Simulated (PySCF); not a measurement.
Gas-phase XPS of Cu(C2H4)Cl, computed

Cu(C2H4)Cl, C2H4ClCu (singlet state).
Cartesian coordinates in Å at the PBE0-D3(BJ)/def2-SVP level; atoms count from 1:
```
atom  x, y, z in Å
Cu1   -0.0079    0.0077   -1.2333
C2    -0.3867    0.5609    0.6998
C3     0.3930   -0.5660    0.6887
H4     0.0562    1.5572    0.8030
H5    -1.4750    0.4987    0.8064
H6    -0.0487   -1.5635    0.7856
H7     1.4825   -0.5050    0.7827
Cl8   -0.0134    0.0100   -3.3328
```

Level of theory: delta-SCF UKS SCAN, pcX-2 on the ionised atom (unc-x2c-TZVPall on a metal), pcseg-1 elsewhere, spin-free X2C in PySCF 2.14.0. Vertical ΔSCF values, vacuum level as zero.

**Question.** What binding energy does each computed site have?

**Answer.** 
```
atom(s)      bonded to     level  binding energy (eV)  2p1/2 (eV)  count
    Cl8             Cu     Cl 1s              2826.67           –      1
    Cu1     Cl and 2 C  Cu 2p3/2               939.21      959.87      1
  C2/C3  C, 2 H and Cu      C 1s               291.77           –      2
    Cl8             Cu  Cl 2p3/2               204.04      205.69      1
```

**Question.** Which effective nuclear charge Zeff reproduces each element's mean 1s value in the hydrogen-like formula E = 13.606 eV × Zeff²?

**Answer.** C (Z = 6): mean 291.8 eV, Zeff = 4.63, Z − Zeff = 1.37; Cl (Z = 17): mean 2826.7 eV, Zeff = 14.41, Z − Zeff = 2.59. Means run over the listed sites, weighted by atom count.

**Question.** Which photon wavelength matches the Cu 2p3/2 of Cu1 threshold?

**Answer.** λ = hc/E = 12398.42 eV Å / 939.21 eV = 13.201 Å.

The first atom of each set that the bonding makes equivalent was ionised and stands for the set. Spin–orbit coupling isn't in the SCF: each 2p doublet comes from a relaxed spin-free hole plus a matrix of the shell (mean-field spin–orbit coupling and the ground-state 2p splitting), with 2p3/2 averaged over its two sublevels. 2p1/2 minus 2p3/2 (ligand field included): Cu 20.66 eV, Cl 1.65 eV. Satellites of the metal's 2p lines aren't described. Isolated species at its PBE0-D3(BJ)/def2-SVP geometry, gas phase. Metal 2p energies of this one-determinant scheme are less reliable than its 1s energies.

The PySCF run behind this (8 atoms in its input) needed 18 s on one thread (processor not recorded).
